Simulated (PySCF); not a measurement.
The aim was a calculation of F2O2W (SMILES [O]=[W](=[O])([F])[F]), singlet, geometry from GFN2-xTB (such geometries of metal compounds can be far from the true shape) (core potentials on W) with M06/def2-SVP (PySCF).

Here is a job for PySCF.
```python
from pyscf import gto, scf, dft

mol = gto.M(
    atom='''
W     0.054870   -0.011695    0.018386
O     1.322296   -0.356872   -1.036446
O     0.493459   -0.030142    1.644881
F    -0.715267    1.598886   -0.415930
F    -1.349892   -1.158712   -0.276078
''',
    basis='def2-svp',
    charge=0,
    spin=0,
    verbose=4,
)

mf = dft.RKS(mol)
mf.xc = 'm06'
mf.kernel()
mf.analyze()
```

The log (banner, timings and long lists left out):

```
PySCF version 2.14.0

[INPUT] verbose = 4
[INPUT] num. atoms = 5
[INPUT] num. electrons = 108
[INPUT] charge = 0
[INPUT] spin (= nelec alpha-beta = 2S) = 0
[INPUT] symmetry False subgroup None
[INPUT] Mole.unit = angstrom
[INPUT] Symbol           X                Y                Z      unit          X                Y                Z       unit  Magmom
[...]
nuclear repulsion = 835.364305198257
number of shells = 36
number of NR pGTOs = 153
number of NR cGTOs = 88
basis = def2-svp
ecp = {}

WARN: ECP not specified. The basis set def2-svp include an ECP. Recommended ECP: def2-SVP.

******** <class 'pyscf.dft.rks.RKS'> ********
method = RKS
initial guess = minao
damping factor = 0
level_shift factor = 0
DIIS = <class 'pyscf.scf.diis.CDIIS'>
diis_start_cycle = 1
diis_space = 8
diis_damp = 0
SCF conv_tol = 1e-09
SCF conv_tol_grad = None
SCF max_cycles = 50
direct_scf = True
direct_scf_tol = 1e-13
XC library pyscf.dft.libxc version 7.1.2
    S. Lehtola, C. Steigemann, M. J. T. Oliveira, and M. A. L. Marques,  SoftwareX 7, 1–5 (2018)
XC functionals = m06
    Y. Zhao and D. G. Truhlar,  Theor. Chem. Acc. 120, 215 (2008)
    Y. Zhao and D. G. Truhlar,  Theor. Chem. Acc. 120, 215 (2008)
radial grids:
    Treutler-Ahlrichs [JCP 102, 346 (1995); DOI:10.1063/1.469408] (M4) radial grids

becke partition: Becke, JCP 88, 2547 (1988); DOI:10.1063/1.454033
pruning grids: <function nwchem_prune>
grids dens level: 3
symmetrized grids: False
atomic radii adjust function: <function treutler_atomic_radii_adjust>
small_rho_cutoff = 0
Set gradient conv threshold to 3.16228e-05
Initial guess from minao.
tot grids = 81000
init E= -1967.94249651101
[...]
cycle= 1 E= -2791.61161286406  delta_E= -824  |g|= 11.1  |ddm|=  187
[...]
cycle= 2 E= -2759.72387246191  delta_E= 31.9  |g|= 11.4  |ddm|= 65.3
[...]
cycle= 3 E= -2807.70364260021  delta_E=  -48  |g|= 11.2  |ddm|= 57.4
[...]
cycle= 4 E= -2842.25418889917  delta_E= -34.6  |g|= 1.67  |ddm|= 39.1
[...]
cycle= 5 E= -2842.75212820346  delta_E= -0.498  |g|= 0.496  |ddm|= 25.6
[...]
cycle= 6 E= -2842.79273680729  delta_E= -0.0406  |g|= 0.0529  |ddm|=  3.9
[...]
cycle= 7 E= -2842.79336312712  delta_E= -0.000626  |g|= 0.0194  |ddm|= 0.829
[...]
cycle= 8 E= -2842.79340717516  delta_E= -4.4e-05  |g|= 0.0112  |ddm|= 0.304
[...]
cycle= 9 E= -2842.79343008565  delta_E= -2.29e-05  |g|= 0.00136  |ddm|= 0.138
[...]
cycle= 10 E= -2842.79343044111  delta_E= -3.55e-07  |g|= 0.000468  |ddm|= 0.0292
[...]
cycle= 11 E= -2842.793430499  delta_E= -5.79e-08  |g|= 0.000198  |ddm|= 0.0103
[...]
cycle= 12 E= -2842.79343051168  delta_E= -1.27e-08  |g|= 1.12e-05  |ddm|= 0.00308
[...]
cycle= 13 E= -2842.79343051175  delta_E= -7.37e-11  |g|= 2.48e-06  |ddm|= 0.000462
[...]
Extra cycle  E= -2842.79343051173  delta_E= 1.68e-11  |g|= 1.92e-06  |ddm|= 8.05e-05
converged SCF energy = -2842.79343051173
**** SCF Summaries ****
Total Energy =                       -2842.793430511732367
Nuclear Repulsion Energy =             835.364305198256829
One-electron Energy =                -5535.207474515771537
Two-electron Energy =                 1857.049738805782454
Two-electron Coulomb Energy =         1943.284894190970135
DFT Exchange-Correlation Energy =      -86.235155385187738
HOMO-LUMO gap [eV] =                     1.116411452737280
**** MO energy ****
[...]
WARN: Weak orthogonality for localized orbitals 5.0371099906652324e-08

 ** Mulliken pop on meta-lowdin orthogonal AOs  **
 ** Mulliken pop  **
 ** Mulliken atomic charges  **
charge of    0W =     12.35373
charge of    1O =     -3.76158
charge of    2O =     -3.76166
charge of    3F =     -2.41527
charge of    4F =     -2.41523
Dipole moment(X, Y, Z, Debye):  2.74373, -0.58500,  0.91843
```

Question: Find the mistake and give the fix.

Answer: The core potential that belongs to the basis was left out. The run ends without an error, but with the wrong result: -2842.79343 Eh against -416.99901 Eh for the correct input (-2425.79 Eh). Signs: nuclear repulsion 835.36 Eh in place of 222.76 Eh; electrons (alpha, beta) 54, 54 in place of 24, 24; electrons on the grid 108.000 in place of 48.000. Mend: add ecp for W.
```diff
     basis='def2-svp',
+    ecp={'W': 'def2-svp'},
     charge=0,
```
